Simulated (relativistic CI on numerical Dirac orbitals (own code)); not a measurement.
## Electric-dipole transitions in Fl LXXVI

Calculated at this level of theory: Dirac-Coulomb-Breit CI, KLI orbitals optimised for each configuration, a model potential for QED, unscaled Slater integrals (own radial code, finite nucleus).

Configurations in the expansion (outside the closed core [Ar] 3d10): 4s2 4p6 4d3, 4s2 4p6 4d2 4f, 4s2 4p5 4d4, 4s2 4p5 4d3 4f, 4s 4p6 4d4, 4s 4p6 4d3 4f, 4s2 4p6 4d 4f 5s, 4s2 4p6 4d2 5s, 4s2 4p6 4d2 5p, 4s2 4p5 4d3 5s, 4s2 4p6 4d2 5d, 4s2 4p6 4d2 5f, 4s2 4p6 4d 5s 5p, 4s2 4p6 4d2 5g, 4s2 4p5 4d3 5p, 4s 4p6 4d2 4f 5s, 4p6 4d4 4f, 4s2 4p6 4d2 6s, 4s 4p6 4d3 5s, 4s2 4p6 4d2 6p, 4s2 4p6 4d2 6f, 4s2 4p6 4d2 7p, 4s2 4p6 4d 4f2, 4s2 4p6 4f3, 4s2 4p5 4d 4f3, 4s 4p6 4d 4f3, 4s2 4p6 4f2 5s, 4s2 4p6 4d 5s2, 4s2 4p6 4f 5s2, 4s2 4p5 4d 4f 5s2, 4s 4p6 4d 4f 5s2, 4s2 4p6 4d 5p2, 4s2 4p6 4f 5p2, 4s2 4p5 4d 4f 5p2, 4s 4p6 4d 4f 5p2, 4s2 4p6 5s 5p2. Double excitations out of closed p, d and f shells are left out; levels of such configurations are missing from the list, as are those of other unlisted configurations, and high levels can miss mixing partners. These lack a partner that the ground configuration has and come out too high: 4s2 4p6 4d2 5p, 4s2 4p5 4d3 5s, 4s2 4p6 4d2 5d, 4s2 4p6 4d2 5f, 4s2 4p6 4d2 5g.

```tsv
λ vac (Å)	Lower	Upper	A (s⁻¹)	E lower (eV)	E upper (eV)
20.642	4s2 4p6 4d3 2D_3/2 [1]	4s2 4p6 4d2 4f 4G°_5/2 [41]	1.30e+13	0.00	600.63
20.685	4s2 4p6 4d3 4F_5/2 [2]	4s2 4p6 4d2 4f 4G°_5/2 [110]	8.04e+12	167.92	767.33
20.685	4s2 4p6 4d3 4F_5/2 [2]	4s2 4p6 4d2 4f 4G°_7/2 [109]	4.11e+12	167.92	767.31
20.706	4s2 4p6 4d3 4P_3/2 [3]	4s2 4p6 4d2 4f 4D°_3/2 [113]	7.82e+12	171.78	770.58
20.771	4s2 4p6 4d3 4P_1/2 [6]	4s2 4p6 4d2 4f 4D°_1/2 [116]	1.03e+13	176.05	772.94
20.819	4s2 4p6 4d3 4P_3/2 [3]	4s2 4p6 4d2 4f 4G°_5/2 [110]	4.95e+12	171.78	767.33
20.832	4s2 4p6 4d3 2D_3/2 [1]	4s2 4p6 4d2 4f 2D°_3/2 [40]	1.15e+13	0.00	595.16
20.834	4s2 4p6 4d3 2H_9/2 [4]	4s2 4p6 4d2 4f 2H°_9/2 [112]	5.78e+12	175.18	770.28
20.861	4s2 4p6 4d3 2G_7/2 [5]	4s2 4p6 4d2 4f 2H°_9/2 [112]	7.15e+12	175.95	770.28
20.966	4s2 4p6 4d3 2G_7/2 [5]	4s2 4p6 4d2 4f 4G°_7/2 [109]	5.75e+12	175.95	767.31
21.038	4s2 4p6 4d3 4F_7/2 [9]	4s2 4p6 4d2 4f 2F°_7/2 [206]	4.38e+12	342.21	931.54
21.081	4s2 4p6 4d3 2D_5/2 [7]	4s2 4p6 4d2 4f 2P°_3/2 [123]	9.32e+12	194.49	782.62
21.100	4s2 4p6 4d3 2H_9/2 [4]	4s2 4p6 4d2 4f 2I°_11/2 [108]	9.37e+12	175.18	762.78
21.105	4s2 4p6 4d3 2D_5/2 [7]	4s2 4p6 4d2 4f 2D°_5/2 [122]	8.82e+12	194.49	781.97
21.113	4s2 4p6 4d3 4P_5/2 [12]	4s2 4p6 4d2 4f 4P°_3/2 [214]	9.69e+12	351.74	938.97
21.180	4s2 4p6 4d3 4F_7/2 [9]	4s2 4p6 4d2 4f 4G°_9/2 [201]	3.58e+12	342.21	927.60
21.327	4s2 4p6 4d3 4F_9/2 [10]	4s2 4p6 4d2 4f 4G°_9/2 [201]	5.27e+12	346.26	927.60
21.384	4s2 4p6 4d3 4F_9/2 [10]	4s2 4p6 4d2 4f 2H°_11/2 [200]	3.84e+12	346.26	926.05
21.405	4s2 4p6 4d3 2D_5/2 [7]	4s2 4p6 4d2 4f 2G°_7/2 [117]	5.57e+12	194.49	773.71
21.449	4s2 4p6 4d3 4F_5/2 [2]	4s2 4p6 4d2 4f 4D°_3/2 [105]	5.52e+12	167.92	745.97
21.453	4s2 4p6 4d3 4P_3/2 [3]	4s2 4p6 4d2 4f 4P°_1/2 [107]	7.62e+12	171.78	749.71
21.529	4s2 4p6 4d3 4F_5/2 [2]	4s2 4p6 4d2 4f 2F°_7/2 [103]	2.50e+12	167.92	743.81
21.547	4s2 4p6 4d3 2D_3/2 [17]	4s2 4p6 4d2 4f 2F°_5/2 [228]	7.65e+12	375.70	951.12
21.634	4s2 4p6 4d3 2H_11/2 [14]	4s2 4p6 4d2 4f 2H°_11/2 [200]	5.01e+12	352.95	926.05
21.658	4s2 4p6 4d3 2F_7/2 [15]	4s2 4p6 4d2 4f 2G°_9/2 [207]	6.24e+12	359.30	931.76
21.683	4s2 4p5 4d4 2P°_3/2 [8]	4s2 4p5 4d3 4f 4D_3/2 [193]	5.86e+12	328.08	899.89
21.724	4s2 4p6 4d3 2G_7/2 [5]	4s2 4p6 4d2 4f 2F°_5/2 [106]	4.39e+12	175.95	746.68
21.724	4s2 4p5 4d4 2H°_11/2 [23]	4s2 4p5 4d3 4f 2I_13/2 [327]	6.23e+12	501.30	1072.02
21.727	4s2 4p5 4d4 4F°_9/2 [22]	4s2 4p5 4d3 4f 4H_11/2 [321]	4.69e+12	497.69	1068.35
21.757	4s2 4p6 4d3 2H_9/2 [4]	4s2 4p6 4d2 4f 2G°_9/2 [104]	4.00e+12	175.18	745.04
21.759	4s2 4p5 4d4 2G°_9/2 [28]	4s2 4p5 4d3 4f 2H_11/2 [351]	5.56e+12	515.76	1085.55
21.773	4s2 4p5 4d4 2F°_7/2 [24]	4s2 4p5 4d3 4f 2H_9/2 [329]	4.90e+12	503.92	1073.36
21.784	4s2 4p5 4d4 2P°_3/2 [8]	4s2 4p5 4d3 4f 2D_5/2 [192]	5.51e+12	328.08	897.24
21.786	4s2 4p6 4d3 2H_11/2 [14]	4s2 4p6 4d2 4f 2I°_13/2 [198]	5.34e+12	352.95	922.05
21.786	4s2 4p6 4d3 2G_7/2 [5]	4s2 4p6 4d2 4f 2G°_9/2 [104]	2.19e+12	175.95	745.04
21.804	4s2 4p6 4d3 2H_9/2 [4]	4s2 4p6 4d2 4f 2F°_7/2 [103]	2.89e+12	175.18	743.81
21.869	4s2 4p6 4d2 4f 4I°_9/2 [37]	4s2 4p6 4d 4f2 4K_11/2 [388]	7.12e+12	538.45	1105.39
21.999	4s2 4p6 4d3 2D_3/2 [1]	4s2 4p6 4d2 4f 2P°_1/2 [39]	6.13e+12	0.00	563.58
22.348	4s2 4p6 4d3 2G_9/2 [31]	4s2 4p5 4d4 2F°_7/2 [331]	7.16e+12	520.93	1075.73
22.535	4s2 4p6 4d3 2H_11/2 [14]	4s2 4p5 4d4 2G°_9/2 [194]	5.75e+12	352.95	903.14
22.636	4s2 4p6 4d3 4F_9/2 [10]	4s2 4p5 4d4 4D°_7/2 [189]	4.90e+12	346.26	893.99
22.740	4s2 4p6 4d3 2F_7/2 [15]	4s2 4p5 4d4 2D°_5/2 [195]	4.81e+12	359.30	904.53
22.928	4s2 4p6 4d3 2H_9/2 [4]	4s2 4p5 4d4 2F°_7/2 [94]	1.75e+12	175.18	715.93
23.327	4s2 4p6 4d3 2G_9/2 [31]	4s2 4p5 4d4 4F°_9/2 [291]	5.31e+12	520.93	1052.45
23.415	4s2 4p6 4d3 2H_11/2 [14]	4s2 4p5 4d4 2H°_11/2 [182]	2.84e+12	352.95	882.45
```

Terms are leading LS components. Brackets give the number of a level in order of energy, since labels repeat. The list gives strong lines, with weight on those to low levels, without lines whose two gauges differ by over a factor of 2.5, among the lowest 400 of 9541 levels, so that lines to higher ones, which can be the strongest, are missing. Levels whose partners in the same complex of configurations lie outside the list can be far off, and so can their lines. Rates are taken at the computed energies, electric ones in the length gauge.

At this charge energies of transitions that change n are usually good to better than 1 %, and those within a shell (Δn = 0) to a few per cent.

LS names give the leading component of a level, which can be under half, so a name can repeat, a term be missing and a line seem to break the LS rules.

The run behind this took 15 s of wall time on one thread of Intel Xeon 6975P-C (Granite Rapids). The host was shared with other jobs.
